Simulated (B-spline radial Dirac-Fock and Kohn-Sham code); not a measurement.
Method: independent-particle radiative and Coulomb Auger rates from relativistic LDA hole-state orbitals, with Dirac-Fock energies. Computed with a radial atomic solver. Free neutral atoms.

Task: Order these holes by natural width, smallest first.
A. V L3 (2p3/2)
B. At M4 (3d3/2)
C. Au K (1s)
D. No M5 (3d5/2)
E. As M5 (3d5/2)

Result: E (0.0627 eV), A (0.292 eV), B (2.99 eV), D (4.94 eV), C (50.4 eV).
